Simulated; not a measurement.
Computed with an electronic-structure code on PBE0-D4/def2-TZVP structures; ΔE is electronic, products minus reactants. CCSD(T)/CBS is the MP2 limit (def2-TZVPP, def2-QZVPP) plus CCSD(T) − MP2 in def2-TZVPP, frozen cores. Functionals use def2-TZVPP. def2 core potentials past Kr. For Ge, Te outer-core shells are correlated without core-valence functions, which leaves a few kJ/mol of doubt a bond. Scalar relativity is left out up to krypton. Each species was taken in one conformer, which may not be the lowest.

`C=N[CH](F)[GeH3]` + `OC[TeH]` → `OC[Te][GeH3]` + `C=NCF`  (ligand exchange at a Ge–C bond)

| level | ΔE (eV) |
| --- | --- |
| ωB97M-V | -1.08 |
| B2PLYP | -1.12 |
| PBE | -1.09 |
| CCSD(T)/def2-TZVPP | -1.06 |

(1) What does CCSD(T)/CBS give? (Best estimate.)

Largest T1 diagnostic among the species: 0.012.

Answers

(1) The program gave: -1.11 eV. The listed levels differ from it by 0.03, -0.01, 0.02, 0.05 eV.

In def2-TZVPP, CCSD(T) changes the Hartree–Fock value by +0.15 eV (the triples alone add +0.01 eV) and MP2 changes it by +0.08 eV. From PBE to PBE0 (25 % exact exchange), in def2-TZVPP and without D4, ΔE moves by −0.05 eV.

CCSD(T)/CBS has its own doubt, a few kJ/mol and more with outer-core shells, so smaller differences from it don't rank the levels.

Wall-clock times of runs on species here (7 to 11 atoms): PBE0-D4/def2-TZVPP single point (4 runs), 1.7 to 2.3 s each on 2 to 4 threads; PBE0-D4/def2-TZVP vibrational analysis (2 runs), 68 to 73 s each on 2 threads. They ran on various AMD EPYC, Arm Neoverse and Intel Xeon processors. The hosts were shared, and the program was a development build.
